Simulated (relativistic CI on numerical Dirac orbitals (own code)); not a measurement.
**Ds¹⁰³⁺: sensitivity of the levels to the model**

Base calculation: Dirac-Coulomb-Breit CI, KLI orbitals optimised for each configuration, QED by a radiative potential, unscaled Slater integrals.

CI space (outside the closed core 1s2): 2s²2p³, 2s2p⁴, 2p⁵, 2s²2p²3s, 2s²2p²3p, 2s²2p²3d, 2p⁴3s, 2p⁴3p, 2s2p³3s, 2p⁴3d, 2s²2p²4s, 2s2p³3p, 2s²2p²4p, 2s²2p3s², 2s²2p²4d, 2s2p³3d. Levels of other configurations are missing.

Variants: (1) valence Slater integrals scaled by 0.9; (2) configuration mixing switched off; (3) only the first 3 configurations. Shifts of the energy above 2s²2p³ ²P°3/2, in eV, for the lowest level and the first level of each name with at least 55 % of one term (blank where a level changes its place among those of its configuration and J or its character, or is not in the variant):

```
          Level     Base   Δ(1)   Δ(2)  Δ(3)
  2s²2p³ ²P°3/2      0.0    0.0    0.0   0.0
  2s²2p³ ⁴S°3/2  10060.1   +5.9   -3.7  -3.0
  2s²2p³ ²D°5/2  10072.7   +1.2   -3.7  -3.1
  2s²2p³ ²P°1/2  10184.1   -5.3   -2.4  -3.1
    2s2p⁴ ⁴P5/2  10695.2   +9.0   -2.8  -2.2
    2s2p⁴ ²S1/2  10893.1   -6.7   -2.3  -1.6
    2s2p⁴ ⁴P3/2  20837.8  +12.1   -4.5  -3.9
    2s2p⁴ ²D5/2  20874.0   +4.0   -4.3  -3.7
    2s2p⁴ ²D3/2  21021.2   -7.9   -3.9  -3.2
    2s2p⁴ ²P1/2  21024.2   -6.4   -3.9  -3.3
     2p⁵ ²P°3/2  21727.7   -0.7  -12.5  -2.1
 2s²2p²3s ⁴P3/2  28568.4   +4.9   -3.2      
 2s²2p²3s ²D5/2  28578.7   +0.6   -4.0      
 2s²2p²3s ²P1/2  28586.0   +2.8   -4.1      
 2s²2p²3s ²D3/2  28594.6   -0.4   -3.4      
2s²2p²3p ²F°7/2  31729.9   +1.6   -4.8      
2s²2p²3p ²D°5/2  31784.6   -3.0   -4.7      
     2p⁵ ²P°1/2  31881.4   +1.4   -5.1  -3.1
 2s²2p²3d ²G7/2  31898.3   +0.9   -5.0      
 2s²2p²3d ⁴D1/2  31906.8   +4.2   -5.0
```

At this charge energies of transitions that change n are usually good to better than 1 %, and those within a shell (Δn = 0) to a few per cent.

Ionisation energy from the two ground configurations alone: base 39040.6 eV. The NIST ASD value (theoretical) is 39100 eV.

LS names give the leading component of a level, which can be under half, so a name can repeat, a term be missing and a line seem to break the LS rules.

Time and hardware: 4 timed runs behind this needed 0.07 to 0.63 s of wall time each, on one thread (processor not recorded).
